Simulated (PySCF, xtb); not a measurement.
1,4-dioxane (C4H8O2), SMILES C1COCCO1, here in the twist-boat conformer (D2) in both calculations, not the chair that the real molecule takes.

GFN2-xTB (xtb) at its own geometry gives an orbital gap of 10.70 eV and a dipole moment of 0.00 D.

Geometry: PBE0-D3(BJ)/def2-SVP. Other conformers were not sampled.

**Question.** What does ωB97X/def2-TZVP run with PySCF give? (An estimate is asked for; the answer gives what the named calculation found.)

**Answer.** gap 12.86 eV (levels -9.58 and 3.28 eV), dipole 0.00 D.
